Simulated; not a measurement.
Mulliken charges of CHBBrNO, SMILES `N=C1OB1Br` from r2SCAN/def2-TZVPP (PBE0-D4/def2-TZVP geometry).

| atom | x (Å) | y (Å) | z (Å) | charge (e) |
| --- | --- | --- | --- | --- |
| N1 | -0.665 | -0.598 | 1.433 | -0.236 |
| C2 | -0.131 | -0.215 | 0.388 | 0.267 |
| O3 | 1.056 | -0.779 | -0.246 | -0.196 |
| B4 | 0.488 | 0.270 | -0.872 | -0.043 |
| Br5 | 0.776 | 1.291 | -2.407 | 0.022 |
| H6 | -1.481 | -0.034 | 1.657 | 0.186 |

Problem. By hand: the dipole of these point charges (1 e Å = 4.8032 D).

Solution. Σ q r = (-0.364, 0.247, 0.106) e Å, of length 0.452 e Å = 2.17 D.

Problem. How does the dipole of the full density compare? (An estimate is asked.)

Solution. Computed: (-0.222, 0.401, -0.234) e Å, 2.47 D; the point charges give 0.88 times that, at 48° from its direction.

Point charges leave out the atoms' own dipoles, such as those of lone pairs, and Mulliken's split depends on the basis, so the two needn't agree.

Wall-clock times of runs on this molecule (6 atoms): PBE0-D4/def2-TZVPP single point, 3.9 s; PBE0-D4/def2-TZVP relaxation, 50 s; PBE0-D4/def2-TZVP vibrational analysis, 2.1 min. They ran on 2 threads of Arm Neoverse V1. The hosts were shared, so the times are rough. The program was a development build.
